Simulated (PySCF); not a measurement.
PySCF was given this input:
```python
from pyscf import gto, scf, dft
from pyscf.geomopt import geometric_solver
from pyscf.hessian import thermo

mol = gto.Mole()
mol.atom = '''
    O    -0.000000   -0.000000   -1.119388
    C     0.000000    0.000000    0.042678
    N     0.000000    0.000000    1.242720
'''
mol.basis = '3-21g'
mol.charge = 0
mol.spin = 1
mol.verbose = 3
mol.build()

def method(m):
    mf = dft.UKS(m)
    mf.xc = 'b3lyp'
    return mf

conv, mol_eq = geometric_solver.kernel(method(mol), maxsteps=100, convergence_set='GAU_TIGHT')
print('optimisation converged:', conv)
print(mol_eq.tostring(format='xyz'))
mf = method(mol_eq)
mf.kernel()
hess = mf.Hessian().kernel()
freq = thermo.harmonic_analysis(mf.mol, hess)
print('frequencies / cm-1', freq['freq_wavenumber'].round(1))
th = thermo.thermo(mf, freq['freq_au'], 298.15, 101325)
thermo.dump_thermo(mf.mol, th)
```

Problem. What is the computed HOMO energy (B3LYP/3-21G, optimisation and frequencies (PySCF))?

Solution. -8.31 eV

Problem. Give the dipole moment at the level B3LYP/3-21G, optimisation and frequencies.

Solution. 0.69 D

Problem. Estimate the nuclear repulsion energy at the geometry optimised with B3LYP/3-21G (not at the starting coordinates).

Solution. 51.2249 Eh

Problem. Give the harmonic frequencies (imaginary ones negative) at the level B3LYP/3-21G, optimisation and frequencies.

Solution. 501, 522, 1238, 1835 cm⁻¹

Problem. What total energy at the end of the optimisation does B3LYP/3-21G, optimisation and frequencies give?

Solution. -167.0633 Eh

These values belong to the state on which the SCF converged, which isn't shown to be the lowest.

Problem. Roughly what does it cost on one core?

Solution. roughly 21 core-seconds.
